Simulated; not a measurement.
Er4+, 64 electrons, occupied as [Xe] 4f10.

Calculated with a radial shooting solver on a logarithmic mesh with Libxc functionals: Dirac Kohn-Sham, SOGGA, spin-unpolarised, spherical densities, finite nucleus; open shells fill j = l - 1/2 first; Fermi nuclear charge, rms radius 5.2516 fm.

Energy parts (eV):
| part | energy |
|---|---|
| total | -356209.02 |
| kinetic | 393084.49 |
| electron-nucleus | -878024.08 |
| Hartree | 136148.63 |
| exchange-correlation | -7418.06 |

Orbitals (lengths in bohr, moments of r in powers of bohr; r(90%) holds 90 % of the orbital's charge):
orbital	occ.	eigenvalue (eV)	<r>	<1/r>	r(90%)
1s1/2	2	-57324.75	0.02038	77.52	0.0369
2s1/2	2	-9671.277	0.08593	18.64	0.134
2p1/2	2	-9216.206	0.07149	18.62	0.118
2p3/2	4	-8300.025	0.07876	16.15	0.128
3s1/2	2	-2210.662	0.2250	6.821	0.331
3p1/2	2	-2010.599	0.2147	6.739	0.323
3p3/2	4	-1818.247	0.2284	6.107	0.342
3d3/2	4	-1475.248	0.2013	5.993	0.314
3d5/2	6	-1433.210	0.2056	5.839	0.319
4s1/2	2	-480.2884	0.5072	2.861	0.729
4p1/2	2	-400.2246	0.5158	2.754	0.751
4p3/2	4	-356.5820	0.5469	2.536	0.796
4d3/2	4	-224.5081	0.5735	2.320	0.861
4d5/2	6	-216.5213	0.5844	2.267	0.878
4f5/2	6	-56.6235	0.7233	1.772	1.22
4f7/2	4	-55.3946	0.7330	1.750	1.23
5s1/2	2	-99.0723	1.204	1.112	1.72
5p1/2	2	-75.9449	1.323	0.9995	1.92
5p3/2	4	-69.4942	1.407	0.9280	2.04
5d3/2	0	-38.4169	1.849	0.6914	2.75
5d5/2	0	-37.7136	1.882	0.6779	2.80
6s1/2	0	-33.2652	2.715	0.4766	3.82
6p1/2	0	-27.0602	3.058	0.4229	4.32

The highest occupied level is 4f7/2 at -55.395 eV. The density falls to 0.001 e/bohr^3 at r = 2.98 bohr. Summed over all electrons, <r^2> = 30.29 bohr^2, which gives a Langevin (diamagnetic) susceptibility term of -24 x 10^-6 cm^3/mol. The electron density at the nucleus is 8.716e+05 e/bohr^3.

Run time: the run behind this took 0.18 s of wall time on one thread (processor not recorded).
